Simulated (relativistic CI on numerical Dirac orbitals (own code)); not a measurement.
Electric-dipole transitions in Ac IV

These numbers are calculated, not measured: Dirac-Coulomb-Breit CI, separate exchange-only KLI orbitals for each configuration, model QED, valence Slater integrals scaled by 0.85, P86 correlation energy added to each configuration (own radial code, finite nucleus).

Configuration list (outside the closed core [Xe] 4f14 5d10): 6s²6p⁶, 6s²6p⁵6d, 6s²6p⁵6f, 6s²6p⁵5f, 6s²6p⁵7s, 6s²6p⁵7p, 6s6p⁶6d, 6s²6p⁵8s, 6s²6p⁵7d, 6s²6p⁵8p, 6s6p⁶6f, 6s²6p⁵5g. Double excitations out of closed p, d and f shells are left out; levels of such configurations are missing from the list, as are those of other unlisted configurations, and high levels can miss mixing partners.

| λ vac (nm) | Lower | Upper | A (s⁻¹) | gf | Branching (%) |
| --- | --- | --- | --- | --- | --- |
| 37.891 | 6s²6p⁶ ¹S0 [1] | 6s²6p⁵7d ¹P°1 [51] | 3.63e+10 | 2.35e+00 | 96.5 |
| 44.369 | 6s²6p⁶ ¹S0 [1] | 6s²6p⁵6d ¹P°1 [34] | 4.30e+10 | 3.81e+00 | 99.9 |
| 56.671 | 6s²6p⁶ ¹S0 [1] | 6s²6p⁵6d ³D°1 [19] | 2.55e+10 | 3.69e+00 | 100.0 |
| 87.594 | 6s²6p⁵6d ³P°2 [4] | 6s²6p⁵6f ³D3 [52] | 2.22e+09 | 1.79e+00 | 64.4 |
| 88.965 | 6s²6p⁵6d ³F°4 [5] | 6s²6p⁵6f ³G5 [48] | 3.56e+09 | 4.65e+00 | 99.6 |
| 89.176 | 6s²6p⁵6d ³F°3 [6] | 6s²6p⁵6f ¹G4 [47] | 3.02e+09 | 3.24e+00 | 85.0 |
| 90.893 | 6s²6p⁵6d ¹D°2 [8] | 6s²6p⁵6f ¹F3 [54] | 2.90e+09 | 2.51e+00 | 81.7 |
| 94.676 | 6s²6p⁵6d ³D°3 [11] | 6s²6p⁵6f ³F4 [55] | 2.84e+09 | 3.43e+00 | 81.1 |
| 172.53 | 6s²6p⁵6d ³F°4 [5] | 6s²6p⁵7p ³D3 [23] | 8.31e+08 | 2.60e+00 | 44.4 |
| 182.98 | 6s²6p⁵7p ³D2 [21] | 6s²6p⁵7d ³F°3 [39] | 1.33e+09 | 4.66e+00 | 77.4 |
| 206.72 | 6s²6p⁵6d ³F°3 [6] | 6s²6p⁵7p ³D2 [21] | 5.24e+08 | 1.68e+00 | 47.5 |
| 217.47 | 6s²6p⁵7p ³D3 [23] | 6s²6p⁵7d ³F°4 [40] | 1.21e+09 | 7.73e+00 | 83.9 |
| 222.13 | 6s²6p⁵7p ³P2 [25] | 6s²6p⁵7d ³D°3 [44] | 9.25e+08 | 4.79e+00 | 66.9 |
| 224.48 | 6s²6p⁵7s ³P°2 [14] | 6s²6p⁵7p ³D3 [23] | 6.11e+08 | 3.23e+00 | 32.6 |
| 327.66 | 6s²6p⁵6f ¹G4 [47] | 6s²6p⁵5g ¹H°5 [67] | 7.51e+08 | 1.33e+01 | 20.9 |
| 330.11 | 6s²6p⁵6f ³G4 [81] | 6s²6p⁵5g ³H°5 [88] | 7.67e+08 | 1.38e+01 | 22.1 |
| 330.40 | 6s²6p⁵6f ³G5 [48] | 6s²6p⁵5g ³H°6 [66] | 7.62e+08 | 1.62e+01 | 20.3 |
| 334.27 | 6s²6p⁵6f ³D3 [52] | 6s²6p⁵5g ³F°4 [68] | 5.83e+08 | 8.79e+00 | 15.8 |
| 337.11 | 6s²6p⁵6f ¹F3 [54] | 6s²6p⁵5g ¹G°4 [71] | 6.03e+08 | 9.25e+00 | 17.0 |
| 341.78 | 6s²6p⁵6f ³F4 [55] | 6s²6p⁵5g ³G°5 [70] | 6.29e+08 | 1.21e+01 | 17.5 |

Terms are leading LS components. Brackets give the number of a level in order of energy, since labels repeat. The list gives strong lines, with weight on those to low levels, without lines whose two gauges differ by over a factor of 2.5, among the lowest 89 of 97 levels, so that lines to higher ones, which can be the strongest, are missing, and without lines across small gaps between configurations, and without 26 lines that miss the measured interval by over 3.5 %, start from a term whose rates miss tabulated ones by over 60 %, have gauges far apart or, lacking measured levels, span too small a gap for the errors found; lines with a level outside our table were not tested and can miss by more. Levels whose partners in the same complex of configurations lie outside the list can be far off, and so can their lines. Rates are taken at the computed energies, electric ones in the length gauge.

Correlation outside the listed configurations is missing or only estimated: errors of thousands of cm⁻¹ between configurations and terms are usual at this charge. Rates and lifetimes follow the computed energies and can be off by large factors. The fine structure of a lone outer electron comes out too small, for d and f at times inverted, and misplaced configurations move strength between like terms.

LS names give the leading component of a level, which can be under half, so a name can repeat, a term be missing and a line seem to break the LS rules.

Run time: the run behind this took 1.5 s on one thread of Arm Neoverse V2. The host was shared with other jobs.
